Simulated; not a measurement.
Isoelectronic series with 22 electrons, each ion in its NIST ground configuration. Calculated with a radial shooting solver on a logarithmic mesh with Libxc functionals: scalar-relativistic Kohn-Sham, SCAN, spin-polarised, spherical densities, finite nucleus; open shells are filled with parallel spins first (spin-orbit coupling, left out, can overturn this in heavy ions); meta-GGA in the generalised Kohn-Sham scheme; Fermi nuclear charge, rms radius of each element as measured or else 0.836 A^(1/3) + 0.57 fm. Total energies (hartree) and orbital eigenvalues (eV):

ion,configuration,E (hartree),3d up,3p down
Zn8+,[Ar] 3d4,-1773.32092,-190.0672,-259.7276
Sr16+,[Ar] 3d4,-3053.11134,-590.3948,-701.2119
Pd24+,[Ar] 3d4,-4704.01985,-1187.848,-1344.900
Xe32+,[Ar] 3d4,-6742.00991,-1981.641,-2193.650
Sm40+,[Ar] 3d4,-9188.2085,-2972.598,-3252.567
Yb48+,[Ar] 3d4,-12070.1591,-4162.268,-4528.329
Pt56+,[Ar] 3d4,-15423.8672,-5552.708,-6029.121
Rn64+,[Ar] 3d4,-19296.4047,-7146.416,-7764.732
Pu72+,[Ar] 3d4,-23751.5264,-8946.280,-9746.692
No80+,[Ar] 3d4,-28878.7717,-10955.55,-11988.46
Ds88+,[Ar] 3d4,-34801.0678,-13177.86,-14505.74

Cost: 11 timed runs behind this took 0.15 to 0.19 s of wall time each (median 0.16 s), on one thread (processor not recorded).
